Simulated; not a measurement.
The numbers below are computed, except where a source is named.
Neutral gold, 79 electrons, occupied as [Xe] 4f14 5d10 6s1 (the NIST ground configuration).

Code: a radial shooting solver on a logarithmic mesh with Libxc functionals. Model: scalar-relativistic Kohn-Sham, B86b exchange with PBE correlation, spin-polarised, spherical densities, point nucleus; open shells are filled with parallel spins first (spin-orbit coupling, left out, can overturn this in heavy ions).

Energy parts (Ry):
| part | energy |
|---|---|
| total | -38026.4720 |
| kinetic | 42559.5138 |
| electron-nucleus | -94631.7249 |
| Hartree | 14773.0347 |
| exchange-correlation | -727.2956 |

Orbitals (lengths in bohr, moments of r in powers of bohr; r(max) is where P^2 peaks; r(90%) holds 90 % of the orbital's charge):
orbital  occ.  eigenvalue (Ry)      <r>   r(max)      <r^2>  r(90%)
1s up       1        -5938.334  0.01686  0.01041  0.0003929  0.0308
1s down     1        -5938.333  0.01686  0.01041  0.0003929  0.0308
2s up       1        -1047.722  0.07111  0.06015   0.005991   0.110
2s down     1        -1047.722  0.07111  0.06015   0.005991   0.110
2p up       3        -905.5859  0.06424  0.04981   0.005046   0.105
2p down     3        -905.5857  0.06424  0.04981   0.005046   0.105
3s up       1        -247.2908   0.1838   0.1696    0.03864   0.270
3s down     1        -247.2903   0.1838   0.1696    0.03864   0.270
3p up       3        -206.0724   0.1851   0.1690    0.03974   0.277
3p down     3        -206.0719   0.1851   0.1690    0.03974   0.277
3d up       5        -162.0922   0.1677   0.1376    0.03292   0.260
3d down     5        -162.0919   0.1677   0.1376    0.03292   0.260
4s up       1        -53.67840   0.4070   0.3826     0.1869   0.583
4s down     1        -53.67776   0.4070   0.3826     0.1869   0.583
4p up       3        -40.16620   0.4335   0.4028     0.2136   0.628
4p down     3        -40.16537   0.4335   0.4028     0.2136   0.628
4d up       5        -23.95559   0.4583   0.4103     0.2427   0.684
4d down     5        -23.95458   0.4583   0.4103     0.2427   0.684
4f up       7         -5.96234   0.4987   0.3756     0.3015   0.801
4f down     7         -5.96126   0.4986   0.3756     0.3015   0.801
5s up       1         -7.96459   0.9271   0.8478     0.9646    1.33
5s down     1         -7.96439   0.9269   0.8479     0.9641    1.33
5p up       3         -4.39403    1.074   0.9529      1.306    1.56
5p down     3         -4.39233    1.072   0.9529      1.302    1.56
5d up       5         -0.51479    1.630    1.218      3.231    2.60
5d down     5         -0.49387    1.608    1.213      3.134    2.55
6s up       1         -0.44853    2.852    2.324      9.383    4.30
6s down     0         -0.39574    2.864    2.312      9.493    4.34

The highest occupied level is 6s up at -6.103 eV. The density falls to 0.001 e/bohr^3 at r = 4.27 bohr. Summed over all electrons, <r^2> = 59.95 bohr^2, which gives a Langevin (diamagnetic) susceptibility term of -47.5 x 10^-6 cm^3/mol.

Run on one thread of a shared host, so times are rough (Arm Neoverse V2): 0.32 s of CPU time, 0.32 s wall, 15 iterations on 2728 mesh points.
